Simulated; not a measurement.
Ac67+, configuration [Ar] 3d4. Calculated with a radial shooting solver on a logarithmic mesh with Libxc functionals: scalar-relativistic Kohn-Sham, BLYP, spin-polarised, spherical densities, finite nucleus; open shells are filled with parallel spins first (spin-orbit coupling, left out, can overturn this in heavy ions); Fermi nuclear charge, rms radius 5.6697 fm.

Radial electron density D(r) = 4 pi r^2 rho(r):

r (bohr),D(r) (e/bohr),spin D(r)
0.0006267,9.660,-0.000394
0.0007777,13.09,-0.000531
0.0009653,17.61,-0.000711
0.001198,23.48,-0.000941
0.001487,30.98,-0.00123
0.001845,40.34,-0.00158
0.00229,51.71,-0.00200
0.002842,65.00,-0.00247
0.003528,79.76,-0.00295
0.004343,94.47,-0.00337
0.00539,108.7,-0.00363
0.00669,120.0,-0.00342
0.008303,126.1,-0.00198
0.01031,125.7,0.00287
0.01279,120.0,0.0175
0.01587,112.8,0.0602
0.0197,111.0,0.179
0.02445,120.4,0.492
0.0301,139.3,1.21
0.03736,158.4,2.87
0.04637,160.3,6.16
0.05755,137.4,11.8
0.07142,104.5,19.8
0.08864,88.69,28.0
0.11,96.13,32.5
0.1365,99.64,29.3
0.1695,75.18,19.4
0.2086,37.75,9.13
0.259,10.98,2.64
0.3214,1.701,0.431
0.3989,0.1241,0.0347
0.495,0.003721,0.00119

D(r) has 3 maxima, at r = 0.00914, 0.0425, 0.128 bohr, and minima at 0.0185, 0.0901 bohr, inside which lie 1.87, 10.92 electrons.

The calculation behind this needed 0.11 s of wall time on one thread (processor not recorded).
